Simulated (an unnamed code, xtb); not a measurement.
**Relative energy of two isomers of C4H9BO**

Structure a is `B[C@@H]1CO[C@@H]1C`, a singlet and structure b is `B[C@@H]1C[C@H](C)O1`, a singlet. Both are isolated molecules in the gas phase, relaxed with PBE-D3(BJ)/def2-SVP; the shapes shown needn't be the lowest conformers.

a (Å):

```xyz
15

C    -0.7245    0.3461   -0.7871
C    -1.5366   -0.7245   -0.0192
C     0.3885   -0.7406   -0.8370
C     1.7165   -0.4489   -0.1681
B    -0.5187    1.8003   -0.2912
O    -0.4345   -1.6494   -0.0614
H     0.5179    2.4009   -0.5144
H    -1.4336    2.3945    0.2537
H    -1.1557    0.5503   -1.8037
H    -2.4411   -1.1134   -0.5421
H    -1.8257   -0.4607    1.0241
H     0.5644   -1.1514   -1.8604
H     2.3138    0.2646   -0.7715
H     1.5629   -0.0143    0.8411
H     2.3014   -1.3843   -0.0568
```

b (Å):

```json
{"atom": "C", "x (Å)": "-1.5195", "y (Å)": "0.0904", "z (Å)": "0.2584"}
{"atom": "C", "x (Å)": "-1.0373", "y (Å)": "-1.3519", "z (Å)": "0.6978"}
{"atom": "C", "x (Å)": "-0.0297", "y (Å)": "-1.1630", "z (Å)": "-0.4605"}
{"atom": "C", "x (Å)": "1.4471", "y (Å)": "-1.3176", "z (Å)": "-0.1672"}
{"atom": "B", "x (Å)": "-1.3575", "y (Å)": "0.5882", "z (Å)": "1.7003"}
{"atom": "O", "x (Å)": "-0.4191", "y (Å)": "0.2108", "z (Å)": "-0.6761"}
{"atom": "H", "x (Å)": "-2.2817", "y (Å)": "0.3947", "z (Å)": "2.4699"}
{"atom": "H", "x (Å)": "-0.2887", "y (Å)": "1.0086", "z (Å)": "2.0979"}
{"atom": "H", "x (Å)": "-2.5119", "y (Å)": "0.0810", "z (Å)": "-0.2391"}
{"atom": "H", "x (Å)": "-1.7900", "y (Å)": "-2.1580", "z (Å)": "0.6364"}
{"atom": "H", "x (Å)": "-0.5452", "y (Å)": "-1.4046", "z (Å)": "1.7004"}
{"atom": "H", "x (Å)": "-0.3163", "y (Å)": "-1.7931", "z (Å)": "-1.3391"}
{"atom": "H", "x (Å)": "2.0447", "y (Å)": "-0.9405", "z (Å)": "-1.0214"}
{"atom": "H", "x (Å)": "1.7069", "y (Å)": "-2.3842", "z (Å)": "-0.0066"}
{"atom": "H", "x (Å)": "1.7307", "y (Å)": "-0.7362", "z (Å)": "0.7330"}
```

Problem. Estimate which is lower in electronic energy at CCSD(T)/def2-SVP + ΔMP2/def2-TZVPP, and by roughly how much.

Solution. Too close to call at this level: CCSD(T)/def2-SVP + ΔMP2/def2-TZVPP gives E(b) − E(a) = +0.06 kcal/mol.

The same difference at several levels:

```json
{"level": "PBE-D3(BJ)/def2-SVP", "geometry": "PBE-D3(BJ)/def2-SVP", "E(b) − E(a) (kcal/mol)": "−0.87", "departure from the last row (kcal/mol)": "−0.93", "job, with rough time for the two": "optimisation, 67 s"}
{"level": "HF/def2-SVP", "geometry": "PBE-D3(BJ)/def2-SVP", "E(b) − E(a) (kcal/mol)": "+4.50", "departure from the last row (kcal/mol)": "+4.44", "job, with rough time for the two": "part of the CCSD(T) run"}
{"level": "MP2/def2-SVP", "geometry": "PBE-D3(BJ)/def2-SVP", "E(b) − E(a) (kcal/mol)": "0.00", "departure from the last row (kcal/mol)": "−0.06", "job, with rough time for the two": "part of the CCSD(T) run"}
{"level": "CCSD(T)/def2-SVP", "geometry": "PBE-D3(BJ)/def2-SVP", "E(b) − E(a) (kcal/mol)": "+0.64", "departure from the last row (kcal/mol)": "+0.58", "job, with rough time for the two": "single point"}
{"level": "CCSD(T)/def2-SVP + ΔMP2/def2-TZVPP", "geometry": "PBE-D3(BJ)/def2-SVP", "E(b) − E(a) (kcal/mol)": "+0.06", "departure from the last row (kcal/mol)": "", "job, with rough time for the two": "single point, 88 s"}
```

As drawn, both hold the same kinds of bond in the same numbers.

The largest departure from CCSD(T)/def2-SVP + ΔMP2/def2-TZVPP is that of HF/def2-SVP, 4.44 kcal/mol. Levels run at GFN2-xTB geometries aren't shown. The last row adds to CCSD(T) the change of the MP2 difference between the two basis sets, here −0.58 kcal/mol.

With thermal terms from frequencies at re-optimised GFN2-xTB minima (ideal gas, soft modes damped towards free rotors, one conformer each, 298.15 K, 1 atm): the zero-point term adds −0.07 kcal/mol; ΔH is +0.04 and ΔG −0.09 kcal/mol.

The correlated steps freeze 6 core orbitals. Run with the unnamed code, xtb 6.7.1; the last row on 2 threads of Arm Neoverse V2 on a shared host.

Wall time of the runs with 15 atoms in the input: unnamed code (10 runs), 0.22 to 47 s each. They ran on 2 threads of Arm Neoverse V2. The machines were shared, and the unnamed code was a development build.
